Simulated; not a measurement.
Isolated molecules relaxed with PBE0-D4/def2-TZVP; ΔE leaves out vibrations. CBS: MP2 limit from def2 TZ/QZ plus the TZ coupled-cluster correction, frozen cores. This one scheme is used for every species. Functionals use def2-TZVPP. B3LYP here is the variant with VWN-RPA as its local correlation; programs differ in this. HSE06 is defined as in plane-wave codes. One conformer a species, not always the lowest.

Consider the ligand exchange at the Si–C bond: `N=C[SiH3]` + `OCF` → `FCO[SiH3]` + `C=N`.

`N=C[SiH3]`:

Cartesian coordinates in Å:
```
N -1.194 -1.110 0.525
C -0.524 -0.034 0.589
Si 0.810 0.317 -0.701
H -1.879 -1.171 1.282
H -0.695 0.714 1.380
H 2.116 0.493 -0.010
H 0.488 1.593 -1.395
H 0.878 -0.802 -1.669
```

`OCF`:

```xyz
6

O     0.203    1.048    0.178
C     0.155   -0.293   -0.100
F    -0.847   -0.576   -1.006
H    -0.567    1.292    0.700
H    -0.050   -0.906    0.786
H     1.106   -0.565   -0.559
```

`FCO[SiH3]`:

Cartesian coordinates in Å:
```
F -1.410 -1.119 -0.815
C -0.464 -1.262 0.178
O -0.197 -0.055 0.766
Si 0.475 1.236 -0.031
H -0.877 -1.936 0.932
H 0.427 -1.692 -0.298
H 1.542 0.742 -0.943
H 1.043 2.104 1.025
H -0.539 1.982 -0.814
```

`C=N`:

```xyz
5

C     0.319    0.140    0.176
N    -0.285   -0.703   -0.541
H    -0.147    1.019    0.637
H     1.385    0.004    0.365
H    -1.272   -0.460   -0.638
```

| level | ΔE (kJ/mol) | difference from CCSD(T)/CBS |
| --- | --- | --- |
| LDA (SPW92) | -81.3 | 13.8 |
| PBE-D4 | -80.4 | 14.7 |
| revPBE-D4 | -80.1 | 15.0 |
| BLYP-D4 | -91.0 | 4.1 |
| r2SCAN-D4 | -92.9 | 2.2 |
| B97M-V | -96.6 | -1.5 |
| r2SCANh-D4 | -93.9 | 1.2 |
| r2SCAN0-D4 | -95.2 | -0.1 |
| BHLYP-D4 | -102.6 | -7.5 |
| CAM-B3LYP-D4 | -98.9 | -3.8 |
| ωB97X-V | -94.9 | 0.2 |
| B2PLYP | -97.5 | -2.4 |
| PBE-QIDH | -93.6 | 1.5 |
| PBE | -80.0 | 15.1 |
| revPBE | -78.7 | 16.4 |
| BLYP | -90.2 | 4.9 |
| r2SCAN | -92.8 | 2.3 |
| PBE0 | -85.7 | 9.4 |
| B3LYP | -94.6 | 0.5 |
| r2SCANh | -93.7 | 1.4 |
| r2SCAN0 | -95.0 | 0.1 |
| HSE06 | -85.4 | 9.7 |
| BHLYP | -102.4 | -7.3 |
| CAM-B3LYP | -98.6 | -3.5 |
| LC-ωPBE | -90.6 | 4.5 |
| RPA@PBE/def2-TZVPP | -96.5 | -1.4 |
| HF/def2-SVP | -100.3 | -5.2 |
| MP2/def2-SVP | -92.9 | 2.2 |
| CCSD/def2-SVP | -91.7 | 3.4 |
| CCSD(T)/def2-SVP | -90.1 | 5.0 |
| HF/def2-TZVPP | -110.7 | -15.6 |
| MP2/def2-TZVPP | -98.9 | -3.8 |
| SCS-MP2/def2-TZVPP | -101.1 | -6.0 |
| CCSD/def2-TZVPP | -98.0 | -2.9 |
| HF/def2-QZVPP | -111.8 | -16.7 |
| MP2/def2-QZVPP | -98.9 | -3.8 |
| SCS-MP2/def2-QZVPP | -101.0 | -5.9 |
| HF/CBS(def2) | -112.0 | -16.9 |
| MP2/CBS(def2) | -98.2 | -3.1 |
| CCSD/CBS(def2) | -97.4 | -2.3 |
| CCSD(T)/CBS | -95.1 | 0 |

Largest T1 diagnostic among the species: 0.012.

At CCSD(T), def2-SVP lies +5.0 kJ/mol from the extrapolated value and def2-TZVPP −0.7 kJ/mol. From PBE to PBE0 (25 % exact exchange), in def2-TZVPP and without D4, ΔE moves by −5.6 kJ/mol.

CCSD(T)/CBS has its own doubt, a few kJ/mol and more with outer-core shells, so smaller differences from it don't rank the levels.

Wall-clock times of runs on species here (5 to 9 atoms): CCSD(T)/def2-SVP single point (4 runs), 0.6 to 3.5 s each; PBE-D4/def2-TZVPP single point (4 runs), 0.85 to 2.9 s each; B3LYP-D4/def2-TZVPP single point (4 runs), 0.95 to 4.9 s each; r2SCAN-D4/def2-TZVPP single point (4 runs), 1.6 to 6 s each; MP2/def2-QZVPP single point (3 runs), 4.3 to 22 s each; PBE0-D4/def2-TZVP vibrational analysis (4 runs), 11 s to 2 min each. They ran on 2 threads of Arm Neoverse V1 or Arm Neoverse V2 (where recorded). Some hosts were shared, and the program was a development build.
